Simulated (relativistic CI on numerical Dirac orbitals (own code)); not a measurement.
# Db LXXX: sensitivity of the levels to the model

Base calculation: Dirac-Coulomb-Breit CI, orbitals from a KLI potential per configuration, a model potential for QED, unscaled Slater integrals.

Configurations in the expansion (outside the closed core [Ne]): 3s²3p⁶3d⁸, 3s²3p⁵3d⁹, 3s²3p⁴3d¹⁰, 3s3p⁶3d⁹, 3p⁶3d¹⁰, 3s3p⁵3d¹⁰, 3s²3p⁶3d⁷4s, 3s²3p⁶3d⁷4p, 3s²3p⁴3d⁹4s, 3s²3p⁶3d⁷4d, 3s²3p⁵3d⁸4s, 3s²3p⁶3d⁷4f, 3s²3p⁴3d⁹4p, 3s²3p⁶3d⁶4s², 3s²3p⁵3d⁸4p, 3s²3p⁴3d⁹4d. Levels of other configurations are missing.

The lowest level and the first level of each name with at least 55 % of one term (blank where a level has no safe partner in the second run):

| Level | Base (eV) | Shift (eV) |
| --- | --- | --- |
| 3s²3p⁶3d⁸ ³F4 | 0.00 | 0.00 |
| 3s²3p⁶3d⁸ ¹S0 | 49.22 | -5.34 |
| 3s²3p⁶3d⁸ ³F3 | 352.70 | +4.77 |
| 3s²3p⁶3d⁸ ¹G4 | 373.97 | +7.17 |
| 3s²3p⁶3d⁸ ³P1 | 377.97 | +1.66 |
| 3s²3p⁶3d⁸ ³F2 | 716.67 | +10.11 |
| 3s²3p⁶3d⁸ ³P0 | 756.22 | +6.87 |
| 3s²3p⁵3d⁹ ³F°4 | 938.56 | +8.16 |
| 3s²3p⁵3d⁹ ³D°3 | 980.03 | +7.67 |
| 3s²3p⁵3d⁹ ¹P°1 | 998.08 | +5.41 |
| 3s²3p⁵3d⁹ ³P°0 | 1328.43 | +10.60 |
| 3s²3p⁴3d¹⁰ ³P2 | 1929.43 | +15.34 |
| 3s²3p⁴3d¹⁰ ¹S0 | 1962.96 | +13.31 |
| 3s²3p⁵3d⁹ ³F°2 | 3203.06 | +32.59 |

At this charge energies of transitions that change n are usually good to better than 1 %, and those within a shell (Δn = 0) to a few per cent.

Question: One thing was changed in a second run, which moved the levels as shown. Which?
A. configuration mixing switched off
B. Breit term removed
C. only the first 3 configurations
D. QED terms removed
E. valence Slater integrals scaled by 0.9

Answer: B. Breit term removed. The Breit term mainly narrows fine-structure intervals, so removing it widens them.

LS names give the leading component of a level, which can be under half, so a name can repeat, a term be missing and a line seem to break the LS rules.

Of two timed runs behind this, the shorter needed 0.46 s of wall time and the longer 0.68 s, on one thread (processor not recorded).
